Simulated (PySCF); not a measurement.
B(H)2(Cl)(HNMe2) (C2H9BClN), SMILES BCl.CNC (of its parts, which are bonded in the computed structure), neutral, multiplicity 1. Geometry optimised at B3LYP-D3(BJ)/def2-SVP. The structure was generated by enumeration; whether it is a known compound was not checked.

Calculation: B3LYP-D3(BJ)/def2-SVP run with PySCF.

Harmonic wavenumbers (cm⁻¹): 122, 209, 235, 265, 349, 403, 483, 643, 679, 840, 922, 943, 1038, 1061, 1062, 1175, 1186, 1196, 1255, 1300, 1415, 1425, 1449, 1468, 1474, 1474, 1494, 2473, 2539, 3050, 3055, 3153, 3154, 3179, 3179, 3479. Rotational constants (GHz): 5.780, 2.401, 2.196; symmetry number 1.

### Question
Work out the zero-point energy and the ideal-gas rigid-rotor harmonic-oscillator thermochemistry at 298.15 K and 1 atm.

### Answer
ZPE = ½ Σ hcν = ½ × 52826 cm⁻¹ = 315.97 kJ/mol. H − E(el) = 335.73 kJ/mol. Entropy in J/(mol K): translation 165.32, rotation 111.96, vibration 54.65, total 331.93. G − E(el) = 236.77 kJ/mol. Cp = 106.36 J/(mol K). Modes under 150 cm⁻¹ make the vibrational entropy uncertain.
